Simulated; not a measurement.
Input:

Input:
```yaml
crystal:
  periodic: [false, false, false]
  atoms:
    - {symbol: I, position_ang: [-0.00000000, -0.00000000, -1.66521062]}
    - {symbol: I, position_ang: [0.00000000, 0.00000000, 1.66521062]}
basis:
  gaussian:
    orbitals: def2-TZVPD
hamiltonian:
  xc: {name: wB97X-V}
```

Task: Predict the final energy.

Result: -595.35535 Eh (wB97X-V/def2-TZVPD). The basis has 118 functions.

This state (charge 0, singlet) is run at the relaxed geometry of the species with charge -1 and multiplicity 2.
